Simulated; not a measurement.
Fr LXV, configuration [Ar] 3d5 (the NIST ground configuration). All-electron calculation, scalar-relativistic Kohn-Sham, BLYP, spin-polarised, spherical densities, finite nucleus; open shells are filled with parallel spins first (spin-orbit coupling, left out, can overturn this in heavy ions); Fermi nuclear charge, rms radius 5.6951 fm. Program: a radial shooting solver on a logarithmic mesh with Libxc functionals.

Unscreened Slater integrals over Kohn-Sham orbitals (hartree). They are taken over the spin-up orbitals.

F0(3d,3d): 6.5172
F2(3d,3d): 3.3682
F4(3d,3d): 2.1789
F0(3d,3p): 6.0597
F2(3d,3p): 2.9072
G1(3d,3p): 3.0965
G3(3d,3p): 2.0761
F0(3d,3s): 6.0811
G2(3d,3s): 2.4844
F0(3d,2p): 8.2499
F2(3d,2p): 2.4955
G1(3d,2p): 2.3511
G3(3d,2p): 1.3535
F0(3p,3p): 5.8006
F2(3p,3p): 2.8913
F0(3p,3s): 5.8069
G1(3p,3s): 3.7832
F0(3p,2p): 7.7024
F2(3p,2p): 1.9620
G0(3p,2p): 0.79306
G2(3p,2p): 0.87399
F0(3s,3s): 5.8266
F0(3s,2p): 7.6180
G1(3s,2p): 0.79556
F0(2p,2p): 16.037
F2(2p,2p): 7.5444

Derived for the open shells (J is the average intra-shell exchange parameter used in DFT+U). 3d: Racah B = F2/49 - 5 F4/441 = 0.04404 hartree, C = 35 F4/441 = 0.1729 hartree, C/B = 3.93, F4/F2 = 0.647, J = (F2 + F4)/14 = 0.3962 hartree.

Run time: the calculation behind this took 0.13 s of wall time on one thread (processor not recorded).
